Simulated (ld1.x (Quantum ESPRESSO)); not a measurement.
**Plane-wave convergence, TM potential for mendelevium**

- Element: mendelevium (Md)
- Generator: ld1.x (Quantum ESPRESSO) 7.5
- Type: norm-conserving Troullier–Martins (Kleinman–Bylander form)
- Functional: PBE
- Relativity: scalar-relativistic
- Frozen core: [Xe] 4f14 5d10
- Valence charge: 23
- Reference configuration: 5f12 6s2 6p6 6d1 7s2 7p0
- Partial waves: 6s (bound): rc 1.35 bohr; 6p (bound): rc 3.76 bohr; 5f (bound): rc 0.80 bohr; 6d (bound): rc 2.15 bohr
- Local potential: the d channel
- Core correction: Bessel-smoothed model core inside 0.65 bohr

Occupied shells without a wave of their own: 7s. They enter only through the test configuration that unscreens the potential, and ld1.x also counts them in the model core charge.

The pseudo-atom Hamiltonian at the reference potential is diagonalised in spherical Bessel functions j_l(qr) that vanish at 20 bohr, with q² up to the cutoff. All-electron valence levels (Ry): 6s -4.8872, 7s -0.3657, 6p -2.1115, 7p -0.0811, 5f -0.7649, 6d -0.1103.

Question: How do the lowest levels (Ry) of each channel move with the cutoff, and are there ghosts?

Answer:

```json
{"cutoff (Ry)": "8", "s #1": "-4.2364", "s #2": "-0.3797", "p #1": "-2.0400", "p #2": "-0.0741", "p #3": "0.0486", "f #1": "0.0944", "d #1": "-0.0870", "d #2": "0.0534", "Σ f·Δε (mRy)": "12093.0"}
{"cutoff (Ry)": "25", "s #1": "-4.7743", "s #2": "-0.3936", "p #1": "-2.1116", "p #2": "-0.0811", "p #3": "0.0461", "f #1": "0.0944", "d #1": "-0.1100", "d #2": "0.0512", "Σ f·Δε (mRy)": "10536.7"}
{"cutoff (Ry)": "50", "s #1": "-4.8489", "s #2": "-0.3960", "p #1": "-2.1117", "p #2": "-0.0811", "p #3": "0.0461", "f #1": "0.0944", "d #1": "-0.1103", "d #2": "0.0512", "Σ f·Δε (mRy)": "10382.0"}
{"cutoff (Ry)": "100", "s #1": "-4.8850", "s #2": "-0.3966", "p #1": "-2.1117", "p #2": "-0.0811", "p #3": "0.0461", "f #1": "-0.1358", "d #1": "-0.1103", "d #2": "0.0512", "Σ f·Δε (mRy)": "7546.4"}
{"cutoff (Ry)": "180", "s #1": "-4.8875", "s #2": "-0.3967", "p #1": "-2.1117", "p #2": "-0.0811", "p #3": "0.0461", "f #1": "-0.6978", "d #1": "-0.1103", "d #2": "0.0512", "Σ f·Δε (mRy)": "796.6"}
{"cutoff (Ry)": "400", "s #1": "-4.8876", "s #2": "-0.3967", "p #1": "-2.1117", "p #2": "-0.0811", "p #3": "0.0461", "f #1": "-0.7642", "d #1": "-0.1103", "d #2": "0.0512", "Σ f·Δε (mRy)": "0.0"}
```

Result: no extra level below or beside the all-electron valence levels (s, p, f, d tested); 10 mRy is reached at 300 Ry and 1 mRy at over 300 Ry.

The potential misses its own reference levels by up to 0.4 eV. ld1.x takes every shell without a wave as core, so the model core holds the 7s electrons as well and exchange and correlation see them twice. This cancels in the reference configuration, but the file is broken for other ones, and its errors say nothing about a proper core correction. 1 of 7 tests not solved or not reliable.

Time and hardware: the run behind this took 2.9 s on one thread (processor not recorded).
